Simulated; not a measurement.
Species: Ds. Configuration: [Rn] 5f14 6d9 7s0.75 7p0.25 (fractional occupations, a model configuration).

Calculated with a radial shooting solver on a logarithmic mesh with Libxc functionals: scalar-relativistic Kohn-Sham, exchange-only PBE, spin-polarised, spherical densities, point nucleus; open shells are filled with parallel spins first (spin-orbit coupling, left out, can overturn this in heavy ions).

Energy parts (Ry):
total: -89588.8577
kinetic: 118687.9907
electron-nucleus: -239016.4702
Hartree: 32047.1345
exchange: -1307.5126

Orbitals (lengths in bohr, moments of r in powers of bohr; r(90%) holds 90 % of the orbital's charge):
orbital  occ.  eigenvalue (Ry)       <r^4>  r(90%)
1s up       1        -13541.03   6.829e-08  0.0192
1s down     1        -13541.03   6.829e-08  0.0192
2s up       1        -2732.367   8.430e-06  0.0670
2s down     1        -2732.364   8.430e-06  0.0670
2p up       3        -2063.950  0.00001010  0.0700
2p down     3        -2063.948  0.00001010  0.0700
3s up       1        -727.6274   0.0003007   0.163
3s down     1        -727.6262   0.0003007   0.163
3p up       3        -549.2197   0.0004422   0.180
3p down     3        -549.2185   0.0004422   0.180
3d up       5        -439.8001   0.0003552   0.171
3d down     5        -439.7984   0.0003552   0.171
4s up       1        -205.1566    0.005648   0.338
4s down     1        -205.1544    0.005648   0.338
4p up       3        -147.5551    0.009141   0.381
4p down     3        -147.5529    0.009141   0.381
4d up       5        -105.9012     0.01113   0.402
4d down     5        -105.8987     0.01113   0.402
4f up       7        -66.62667     0.01027   0.396
4f down     7        -66.62427     0.01027   0.396
5s up       1        -51.81762     0.08322   0.658
5s down     1        -51.81260     0.08323   0.658
5p up       3        -32.81856      0.1528   0.767
5p down     3        -32.81394      0.1528   0.767
5d up       5        -17.80897      0.2676   0.885
5d down     5        -17.80394      0.2674   0.885
5f up       7         -4.06024      0.7588    1.14
5f down     7         -4.05044      0.7511    1.14
6s up       1         -8.76107       1.558    1.37
6s down     1         -8.74181       1.548    1.37
6p up       3         -3.86496       4.281    1.76
6p down     3         -3.82488       4.210    1.76
6d up       5         -0.43080       41.35    3.05
6d down     4         -0.35739       43.15    3.06
7s up    0.75         -0.61445       102.2    3.91
7s down     0         -0.53151       112.0    4.00
7p up    0.25         -0.08779        2348    8.57

The highest occupied level is 7p up at -1.194 eV. The configuration is held as typed, so some empty levels lie below it. Summed over all electrons, <r^2> = 86.67 bohr^2, which gives a Langevin (diamagnetic) susceptibility term of -68.6 x 10^-6 cm^3/mol. Spin moment in Bohr magnetons: 2.

The calculation behind this needed 0.45 s of wall time on one thread (processor not recorded).
